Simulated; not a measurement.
Pa II, 90 electrons, occupied as [Rn] 5f1.5 7s2 7p0.5 (fractional occupations, a model configuration).

All-electron calculation, Dirac Kohn-Sham, PBE, spin-unpolarised, spherical densities, finite nucleus; open shells are shared between the two j in proportion to 2j + 1; Fermi nuclear charge, rms radius 5.6995 fm. Program: a radial shooting solver on a logarithmic mesh with Libxc functionals.

Energy parts (hartree):
total: -27286.1081
kinetic: 33180.2476
electron-nucleus: -70165.6549
Hartree: 10167.7775
exchange-correlation: -468.4783

Orbitals (lengths in bohr, moments of r in powers of bohr; <r^-3> diverges for s and p1/2; r(max) is where P^2 peaks):
| orbital | occ. | eigenvalue (hartree) | <r^-3> | r(max) |
|---|---|---|---|---|
| 1s1/2 | 2 | -4139.428 | - | 0.008290 |
| 2s1/2 | 2 | -770.2576 | - | 0.04938 |
| 2p1/2 | 2 | -743.1962 | - | 0.03532 |
| 2p3/2 | 4 | -609.9827 | 33960 | 0.04413 |
| 3s1/2 | 2 | -193.9844 | - | 0.1393 |
| 3p1/2 | 2 | -181.5238 | - | 0.1290 |
| 3p3/2 | 4 | -150.9228 | 8382 | 0.1465 |
| 3d3/2 | 4 | -130.8425 | 1490 | 0.1128 |
| 3d5/2 | 6 | -124.5960 | 1154 | 0.1174 |
| 4s1/2 | 2 | -49.34266 | - | 0.3103 |
| 4p1/2 | 2 | -43.71657 | - | 0.3062 |
| 4p3/2 | 4 | -35.78460 | 2196 | 0.3403 |
| 4d3/2 | 4 | -26.72868 | 364.8 | 0.3284 |
| 4d5/2 | 6 | -25.26498 | 275.1 | 0.3382 |
| 4f5/2 | 6 | -13.37678 | 67.25 | 0.2887 |
| 4f7/2 | 8 | -12.99946 | 63.03 | 0.2931 |
| 5s1/2 | 2 | -11.16369 | - | 0.6476 |
| 5p1/2 | 2 | -8.99649 | - | 0.6672 |
| 5p3/2 | 4 | -7.15019 | 509.2 | 0.7389 |
| 5d3/2 | 4 | -3.96422 | 69.26 | 0.8022 |
| 5d5/2 | 6 | -3.69119 | 51.54 | 0.8259 |
| 5f5/2 | 0.642857 | -0.46443 | 5.346 | 1.092 |
| 5f7/2 | 0.857143 | -0.43615 | 4.882 | 1.113 |
| 6s1/2 | 2 | -2.03678 | - | 1.382 |
| 6p1/2 | 2 | -1.40672 | - | 1.507 |
| 6p3/2 | 4 | -1.09288 | 83.97 | 1.692 |
| 7s1/2 | 2 | -0.39293 | - | 3.300 |
| 7p1/2 | 0.166667 | -0.26381 | - | 3.901 |
| 7p3/2 | 0.333333 | -0.22391 | 11.01 | 4.362 |

The highest occupied level is 7p3/2 at -6.093 eV. The electron density at the nucleus is 5.723e+06 e/bohr^3. The density falls to 0.001 e/bohr^3 at r = 5.23 bohr.

Cost: the run behind this took 0.26 s on one thread (processor not recorded).
